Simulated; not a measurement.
Stepwise reaction of `C[O][Y]([NH2])[NH2]` with methanol, as a gas-phase model of exchange steps in deposition or etching. ΔE in kJ/mol.

Computed with an electronic-structure code on PBE0-D4/def2-TZVP structures; ΔE is electronic, products minus reactants. CCSD(T)/CBS is the MP2 limit (def2-TZVPP, def2-QZVPP) plus CCSD(T) − MP2 in def2-TZVPP, frozen cores. This one scheme is used for every species. DFT in def2-TZVPP. B3LYP here is the variant with VWN-RPA as its local correlation; programs differ in this. def2 core potentials past Kr. For Y outer-core shells are correlated without core-valence functions, which leaves a few kJ/mol of doubt a bond. One conformer a species, not always the lowest.

```tsv
step	reaction	PBE-D4	B3LYP-D4	ωB97M-V	CCSD(T)/CBS
2	`C[O][Y]([NH2])[O]C` + CH₃OH → `C[O][Y]([O]C)[O]C` + NH₃	-79.1	-82.6	-79.9	-80.2
```

Task: Give the row of step 1, `C[O][Y]([NH2])[NH2]` + CH₃OH → `C[O][Y]([NH2])[O]C` + NH₃. (Estimate.)

Result: Computed: 
| step | reaction | PBE-D4 | B3LYP-D4 | ωB97M-V | CCSD(T)/CBS |
| --- | --- | --- | --- | --- | --- |
| 1 | `C[O][Y]([NH2])[NH2]` + CH₃OH → `C[O][Y]([NH2])[O]C` + NH₃ | -82.7 | -85.8 | -83.2 | -83.6 |

Task: By hand: ΔE of the 2 steps together at CCSD(T)/CBS.

Result: (-83.6) + (-80.2) = -163.8 kJ/mol, or -81.9 kJ/mol a step.

In ΔE the steps differ by no more than 3.4 kJ/mol. All are downhill at CCSD(T)/CBS. PBE-D4 differs from CCSD(T)/CBS by 0.9 to 1.1 kJ/mol a step. Isolated molecules leave out the surface, adducts and barriers. Largest T1 diagnostic: 0.014.

Wall times of runs on species here (4 to 16 atoms): PBE0-D4/def2-TZVPP single point (5 runs), 0.46 to 8.5 s each on 2 to 4 threads, plus one NVIDIA H100 GPU for 2 of the runs; PBE0-D4/def2-TZVP vibrational analysis (4 runs), 7.5 s to 7 min each on 2 to 4 threads, plus one NVIDIA H100 GPU for one of the runs. They ran on AMD EPYC or AMD EPYC 7R13 (where recorded). Some hosts and some GPUs were shared, and the program was a development build.
